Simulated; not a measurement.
Ionisation ladder of neon, from Ne to Ne2+. Each ion is in the ground configuration listed by NIST, and IE = E(next ion) - E(this ion). Method: non-relativistic Kohn-Sham, TPSS, spin-unpolarised, spherical densities, point nucleus; meta-GGA in the generalised Kohn-Sham scheme; computed with a radial shooting solver on a logarithmic mesh with Libxc functionals.

| species | configuration | IE, Delta-SCF (eV) | -e(HOMO) (eV) | HOMO | IE, NIST (eV) | kind | error (eV) |
|---|---|---|---|---|---|---|---|
| Ne | [Ne] | 22.668 | 13.504 | 2p | 21.565 | exp. | +1.104 |
| Ne+ | [He] 2s2 2p5 | 43.467 | 32.477 | 2p | 40.963 | exp. | +2.504 |
| Ne2+ | [He] 2s2 2p4 | 67.589 | 55.006 | 2p | 63.423 | exp. | +4.166 |

Reference values: NIST Atomic Spectra Database (exp. = measured, semi-emp. = semi-empirical, theory = theoretical value adopted there). The ionisation energy per charge of the ion left behind rises most, in proportion, at Ne2+ ([He] 2s2 2p4), from 21.733 to 22.530 eV. Against the entries that are not theoretical the mean signed error is +5.9 % and the largest +6.6 %. Spin polarisation and multiplet splitting are left out, so open shells lie too high by an amount that depends on their filling.

Beside tabulated values, note that spin-unpolarised runs miss the spin-polarisation part of the exchange energy of open shells.

Cost: 4 timed runs behind this took 0.05 to 3.6 s of wall time each, on one thread (processor not recorded).
